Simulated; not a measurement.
Results of a calculation; reference values are marked as such.
Neutral curium, configuration [Rn] 5f(5/2: 5, 7/2: 2) 7s2 7p(1/2: 1, 3/2: 0) (not the ground configuration).

Level of theory: Dirac Kohn-Sham, PBE, spin-unpolarised, spherical densities, finite nucleus; Fermi nuclear charge, rms radius 5.8153 fm (a radial shooting solver on a logarithmic mesh with Libxc functionals).

Energy parts (eV):
part                       energy
total                  -852789.12
kinetic                1068331.68
electron-nucleus      -2222722.69
Hartree                 315698.20
exchange-correlation    -14096.31

Orbitals (lengths in bohr, moments of r in powers of bohr):
orbital  occ.  eigenvalue (eV)      <r^2>   <1/r>      <r>  small-component weight
1s1/2       2        -128363.3  0.0002319   132.4  0.01281                1.41e-01
2s1/2       2        -24374.04   0.003390   33.81  0.05290                3.34e-02
2p1/2       2        -23568.42   0.002309   33.83  0.04254                3.37e-02
2p3/2       4        -18829.40   0.003469   23.94  0.05333                2.79e-02
3s1/2       2        -6240.692    0.02196   12.25   0.1380                1.16e-02
3p1/2       2        -5866.466    0.01961   12.17   0.1292                1.15e-02
3p3/2       4        -4762.384    0.02568   9.547   0.1486                9.85e-03
3d3/2       4        -4167.170    0.01916   9.451   0.1278                9.74e-03
3d5/2       6        -3948.688    0.02076   8.946   0.1334                9.33e-03
4s1/2       2        -1633.130     0.1009   5.255   0.2987                4.26e-03
4p1/2       2        -1460.849    0.09998   5.149   0.2961                4.17e-03
4p3/2       4        -1166.833     0.1265   4.251   0.3337                3.52e-03
4d3/2       4        -892.3110     0.1245   4.075   0.3287                3.30e-03
4d5/2       6        -839.0270     0.1327   3.898   0.3397                3.15e-03
4f5/2       6        -477.5927     0.1232   3.647   0.3250                2.81e-03
4f7/2       8        -463.2067     0.1271   3.580   0.3303                2.75e-03
5s1/2       2        -373.1789     0.4220   2.363   0.6143                1.43e-03
5p1/2       2        -303.8709     0.4534   2.252   0.6353                1.33e-03
5p3/2       4        -230.7158     0.5738   1.914   0.7150                1.10e-03
5d3/2       4        -128.7540     0.7086   1.694   0.7899                8.92e-04
5d5/2       6        -117.8291     0.7591   1.625   0.8176                8.41e-04
5f5/2       5          -9.3329      1.797   1.106    1.210                4.20e-04
5f7/2       2          -7.9385      1.927   1.074    1.249                4.00e-04
6s1/2       2         -57.5804      2.029  0.9953    1.348                3.51e-04
6p1/2       2         -37.0210      2.526  0.8846    1.499                2.82e-04
6p3/2       4         -25.0901      3.443  0.7393    1.748                2.07e-04
7s1/2       2          -5.5290      15.39  0.3402    3.692                4.37e-05
7p1/2       1          -2.3402      26.36  0.2597    4.799                2.43e-05
7p3/2       0          -1.5252      37.59  0.2168    5.725                1.71e-05

The highest occupied level is 7p1/2 at -2.340 eV. The density falls to 0.001 e/bohr^3 at r = 5.45 bohr.

Cost: the calculation behind this took 0.19 s of wall time on one thread (processor not recorded).
